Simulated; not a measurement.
# Ligand exchange: C2H11NSi2 + CH2O2 → C2H10OSi2 + CH3NO

Gas-phase species: C2H11NSi2 `CC[SiH](N)[SiH3]`, singlet; CH2O2 `O=CO`, singlet; C2H10OSi2 `CC[SiH](O)[SiH3]`, singlet; CH3NO (formamide) `NC=O`, singlet. The partners trade NH2 for OH: Si–NH2 and C–OH bonds give way to Si–OH and C–NH2.

Shapes, held fixed at every level: PBE0-D4/def2-TZVP. Flexible molecules stand in one conformer, not always the lowest. Programs: an electronic-structure code. Electronic energies: no zero-point or thermal term.

| level | kind | ΔE (kJ/mol) | less CCSD(T)/CBS estimate |
| --- | --- | --- | --- |
| HF/def2-TZVPP | Hartree–Fock | -52.1 | -6.3 |
| r2SCAN-D4/def2-TZVPP | meta-GGA | -48.6 | -2.8 |
| B3LYP-D4/def2-TZVPP | global hybrid | -49.5 | -3.7 |
| PBE0-D4/def2-TZVPP | global hybrid | -46.1 | -0.3 |
| B2PLYP/def2-TZVPP | double hybrid | -49.6 | -3.8 |
| CCSD(T)/def2-TZVPP | coupled cluster or CI | -43.0 | +2.8 |
| CCSD(T)/CBS estimate | coupled cluster or CI | -45.8 | 0.0 |

The highest level, CCSD(T)/CBS estimate, gives ΔE = -45.8 kJ/mol; the levels span -52.1 to -43.0. The column of differences is taken from that level and isn't an error. No measured value is set beside it here. The CBS estimate extrapolates MP2 from def2-TZVPP and def2-QZVPP and adds CCSD(T) − MP2 in the triple-zeta set, cores frozen.

Timing: 26 of the runs behind this (inputs of 5 to 16 atoms) took 0.3 s to 8 min of wall time each (median 7.8 s), on 2 to 4 threads of various AMD EPYC processors, plus one NVIDIA H100 GPU for 13 of the runs. The hosts and some GPUs were shared, so the times are rough. The program was a development build.
